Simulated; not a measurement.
Fractional charge and spin in the 6s shell of berkelium: the spin-up occupation runs from 0 to 1 and the spin-down occupation from 0 to 1; the fullest corner is Bk2+, [Xe] 4f14 5d10 5f(up 4.5, down 4.5) 6p6 6s(up 1, down 1). Calculated with a radial shooting solver on a logarithmic mesh with Libxc functionals: scalar-relativistic Kohn-Sham, PBEsol, spin-polarised, spherical densities, finite nucleus; Fermi nuclear charge, rms radius of each element as measured or else 0.836 A^(1/3) + 0.57 fm. Energy (eV) above the fullest corner. The planes named below are the two flat planes that join the four corners, with an edge along up + down = one added electron.

down \ up        0     0.25      0.5    0.75       1
0          164.409  140.716  117.917  96.001  74.958
0.25       140.716  117.967   96.100  75.105  54.969
0.5        117.917   96.100   75.153  55.065  35.822
0.75        96.001   75.105   55.065  35.870  17.505
1           74.958   54.969   35.822  17.505   0.000

Corners above the fullest one (they belong to Bk3+ and the next ion): (up 1, down 0) 74.958 eV, (up 0, down 1) 74.958 eV, (up 0, down 0) 164.41 eV. With half an added electron in each spin the energy lies 0.195 eV from the planes, and with half an added electron in spin up alone -1.767 eV. The planes are only a guide here: the flat-plane condition holds for ground states with one frontier orbital, while this shell lies below other occupied shells, so the corners above the fullest one are inner-hole states and not the ground states of those ions.

Timing: 15 timed runs behind this took 0.42 to 5.5 s of wall time each (median 0.43 s), on one thread (processor not recorded).
